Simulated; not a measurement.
Computed with an electronic-structure code on PBE0-D4/def2-TZVP structures; ΔE is electronic, products minus reactants. CBS: MP2 limit from def2 TZ/QZ plus the TZ coupled-cluster correction, frozen cores. DFT in def2-TZVPP. For Br outer-core shells are correlated without core-valence functions, which leaves a few kJ/mol of doubt a bond. Scalar relativity is left out up to krypton. One conformer a species, not always the lowest.

Reaction (redistribution): `CBC(C)F` + `Cl[SiH2]Br` → `BC(C)F` + `C[SiH](Cl)Br`

```csv
level,ΔE (kJ/mol)
PBE0-D4,2.4
MP2/def2-TZVPP,-2.4
```

Task: What does CCSD(T)/CBS give? (An estimate is asked.)

Result: The calculation gave: -0.3 kJ/mol. The listed levels differ from it by 2.7, -2.1 kJ/mol.

Largest T1 diagnostic among the species: 0.011.

The D4 term adds −3.0 kJ/mol with B3LYP and −1.5 kJ/mol with PBE0; it sums over pairs of atoms, weighted by their polarisabilities, and B3LYP, whose exchange is more repulsive, gets the larger term.

B3LYP here is the variant with VWN-RPA as its local correlation; programs differ in this.

CCSD(T)/CBS has its own doubt, a few kJ/mol and more with outer-core shells, so smaller differences from it don't rank the levels.

Wall-clock times of runs on species here (5 to 13 atoms): PBE0-D4/def2-TZVPP single point (4 runs), 2.1 to 2.4 s each; PBE0-D4/def2-TZVP vibrational analysis (3 runs), 38 to 99 s each. They ran on 2 to 4 threads of Arm Neoverse V2 or Intel Xeon Platinum 8488C (where recorded). Some hosts were shared with other jobs. The program was a development build.
